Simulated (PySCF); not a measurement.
NICS in one family of compounds.

NICS is the negative of the GIAO shielding at a point without a nucleus: at the ring centre (0) and 1 Å above and below it (1); zz is the component along the ring normal. Level: GIAO PBE0/pcSseg-1 (PySCF, non-relativistic, gas phase) on the GFN2-xTB geometries, one conformer each. Atom numbers follow the mapped SMILES.

Question: Order these rings by mean NICS(1)zz, lowest (most negative) first (ppm).
A. ring N2–C3–C4–N9–N10 in `[CH3:1][n:2]1[cH:3][c:4]([Si:5]([CH3:6])([CH3:7])[CH3:8])[n:9][n:10]1`
B. ring N5–C6–C7–N8–N9 in `[CH3:1][Si:2]([CH3:3])([CH3:4])[n:5]1[cH:6][cH:7][n:8][n:9]1`
C. ring C3–C4–N5–N7–N8 in `[CH3:1][O:2][c:3]1[cH:4][n:5]([CH3:6])[n:7][n:8]1`
D. ring C2–C3–N4–N6–N7 in `[CH3:1][c:2]1[cH:3][n:4]([CH3:5])[n:6][n:7]1`

Answer: B (-35.1), A (-33.3), D (-32.2), C (-30.5).

```tsv
SMILES	ring	NICS(0)	NICS(1)	NICS(1)zz	HOMA	rms pucker (Å)	ring atoms with four or more neighbours
C[Si](C)(C)n1ccnn1	5-membered ring with 3 N; formal bonds all aromatic	-13.1	-13.7	-35.1	0.91	0.00	0
Cn1cc([Si](C)(C)C)nn1	5-membered ring with 3 N; formal bonds all aromatic	-12.6	-13.3	-33.3	0.94	0.00	0
Cc1cn(C)nn1	5-membered ring with 3 N; formal bonds all aromatic	-12.5	-12.9	-32.2	0.95	0.00	0
COc1cn(C)nn1	5-membered ring with 3 N; formal bonds all aromatic	-13.6	-12.4	-30.5	0.97	0.00	0
```

NICS(0) gives another order. The isotropic NICS(1) gives the same order. Over the 4 rings with a HOMA value its correlation coefficient with NICS(1)zz is 1.00. HOMA uses Krygowski's 1993 parameters. NICS(1) and NICS(1)zz are means over the two faces.

Timing: 4 timed runs behind this (PBE0/pcSseg-1 NMR shielding; inputs of 14 to 23 atoms) took 39 to 55 s of wall time each, on one thread of various Arm Neoverse processors (where recorded). Some hosts were shared with other jobs.
